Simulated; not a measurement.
Input (CCSD(T)/aug-cc-pV(D+d)Z):
A basis named .json is the Basis Set Exchange file of that set.

Input:
```yaml
crystal:
  periodic: [false, false, false]
  atoms:
    - {symbol: Si, position_ang: [0.84394891, -0.21137922, 0.63542957]}
    - {symbol: H, position_ang: [2.06906816, -0.58134986, -0.13098070]}
    - {symbol: Cl, position_ang: [-0.81672664, 0.20827406, -0.51559020]}
basis:
  gaussian:
    orbitals: aug-cc-pV_D+d_Z.json
total_charge: 1
magnetization: {spin_polarized: true, initial_magnetization: 1}
correlation: {method: ccsd_t, electrons: outside_noble_gas}
```

End of the output:

```
integrals: 0.08 GiB planned
731 factors; integrals over basis functions are off by at most 7.7e-4 eV
mean field: 0.22 GiB planned
mean field evaluation 1: about -20370.7813 eV, gradient 1.9e1 eV
mean field evaluation 2: about -20370.7828 eV, gradient 1.9e1 eV
mean field evaluation 4: about -20373.4941 eV, gradient 2.1e0 eV
mean field evaluation 8: about -20373.5803 eV, gradient 1.6e-1 eV
mean field evaluation 16: about -20373.5627 eV, gradient 7.7e-1 eV
mean field evaluation 32: about -20369.0811 eV, gradient 5.0e-1 eV
mean field evaluation 64: about -20369.9111 eV, gradient 1.2e-2 eV
mean field evaluation 96: about -20370.7018 eV, gradient 1.1e-1 eV
mean field -20373.58132387 eV, -748.7153039427 hartree, gradient 2.4e-6 eV, S^2 0.763383; 0 other end points of the search recorded, 0 dependent functions left out
10 core orbitals not correlated
reference -20373.58132387 eV, -748.7153039427 hartree; 6, 5 occupied and 57, 58 virtual orbitals, 731 factors
second order -5.70794113 eV of doubles, -0.00000000 eV of singles
coupled cluster: 0.23 GiB planned
cycle   1  -6.18493458 eV  change   -4.8e-1 eV  update   7.6e-2
cycle   2  -6.38879377 eV  change   -2.0e-1 eV  update   2.8e-2
cycle   3  -6.45943636 eV  change   -7.1e-2 eV  update   1.9e-2
cycle   4  -6.45787439 eV  change    1.6e-3 eV  update   7.6e-3
cycle   5  -6.45805019 eV  change   -1.8e-4 eV  update   3.3e-3
cycle   6  -6.45912539 eV  change   -1.1e-3 eV  update   1.6e-3
cycle   7  -6.45938832 eV  change   -2.6e-4 eV  update   7.4e-4
cycle   8  -6.45946976 eV  change   -8.1e-5 eV  update   2.9e-4
cycle   9  -6.45945256 eV  change    1.7e-5 eV  update   1.1e-4
cycle  10  -6.45944846 eV  change    4.1e-6 eV  update   4.2e-5
cycle  11  -6.45945794 eV  change   -9.5e-6 eV  update   1.6e-5
cycle  12  -6.45945695 eV  change    9.9e-7 eV  update   7.9e-6
perturbative correction -0.23943487 eV, -0.0087990692 hartree
Total energy: -20380.28021569 eV, -748.9614836765 hartree
```
